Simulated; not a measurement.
Task: All-electron atom: Cf87+ in [Ne] 3s1. Method: non-relativistic Kohn-Sham, LDA (Slater exchange, Perdew-Wang correlation), spin-unpolarised, spherical densities, point nucleus; relativity is left out, which matters for an element this heavy; computed with a radial shooting solver on a logarithmic mesh with Libxc functionals. Some entries of the table are withheld. Estimate them.

orbital,occ.,eigenvalue (hartree),r(max) (bohr),<1/r> (bohr^-1)
1s,2,-4533.094,0.01025,97.44
2s,2,-1046.005,(1),23.52
2p,6,(2),0.04241,23.51
3s,1,-448.6891,0.1408,10.16

Result: 
(1) 2s r(max) (bohr): 0.05492
(2) 2p eigenvalue (hartree): -1028.427

The run behind this needed 0.04 s on one thread (processor not recorded).
